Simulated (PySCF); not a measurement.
Species: C9H9FO2.
Numbering: `[CH3:1][C:2](=[O:3])[O:4][C@@H:5]1[CH2:6][C@:7]12[CH:8]=[CH:9][C:10]([F:11])=[CH:12]2`

Cartesian coordinates in Å at the GFN2-xTB level; atoms count from 1:
```
atom  x, y, z in Å
C1     2.9781   -1.6702    0.7391
C2     1.8922   -1.3559   -0.2510
O3     1.4353   -2.1140   -1.0604
O4     1.4964   -0.0741   -0.1217
C5     0.4723    0.3719   -0.9624
C6     0.1246    1.8061   -0.9150
C7    -0.8450    0.8029   -0.3108
C8    -1.0516    0.6867    1.1405
C9    -2.3221    0.3118    1.3703
C10   -2.9809    0.1832    0.0927
F11   -4.2665   -0.1749   -0.0219
C12   -2.1415    0.4693   -0.9174
H13    3.8310   -1.0200    0.5600
H14    3.2746   -2.7091    0.6356
H15    2.6146   -1.4841    1.7466
H16    0.4016   -0.1905   -1.8866
H17    0.6664    2.4240   -0.2165
H18   -0.1713    2.2968   -1.8282
H19   -0.2778    0.8692    1.8615
H20   -2.7983    0.1310    2.3150
H21   -2.3412    0.4568   -1.9701
```

NICS is the negative of the GIAO shielding at a point without a nucleus: at the ring centre (0) and 1 Å above and below it (1); zz is the component along the ring normal. Level: GIAO PBE0/pcSseg-1 (PySCF, non-relativistic, gas phase) on the GFN2-xTB geometry, one conformer.

Ring bond lengths (Å), with Mayer bond orders in brackets: C5–C6 1.477 (0.98), C6–C7 1.520 (0.84), C7–C5 1.532 (0.81); C7–C8 1.471 (1.05), C8–C9 1.344 (1.71), C9–C10 1.443 (1.16), C10–C12 1.344 (1.70), C12–C7 1.470 (1.02).

Question: Give the NICS values of each ring in ppm.

Answer: 
```csv
ring,type,NICS(0),"NICS(1), two faces","NICS(1)zz, two faces",rms pucker (Å),"centre to ring atoms, mean (Å)"
C5–C6–C7,3-membered carbocycle; formal bonds all single,-38.0,-7.6 / -5.5,-20.9 / -15.6,0.00,0.87
C7–C8–C9–C10–C12,"5-membered carbocycle; formal bonds 2 double, 3 single",-5.9,-5.3 / -5.3,-10.6 / -10.2,0.00,1.20
```

Question: What can be read from them?

Answer: 
- C5–C6–C7: mean NICS(1)zz -18.2 ppm, shielded. C5, C6, C7 have four or more neighbours, and the NICS criterion for π rings isn't applied. The two faces differ by 5.3 ppm, so no symmetry operation interchanges them. NICS(0) lies 32 ppm below the mean NICS(1).
- C7–C8–C9–C10–C12: mean NICS(1)zz -10.4 ppm, shielded. C7 has four or more neighbours; no verdict on aromaticity is drawn.

On an Arm Neoverse N1 with one thread, no GPU (shared host), this took 1.9 min wall. This is the whole shielding run at PBE0/pcSseg-1, SCF included.
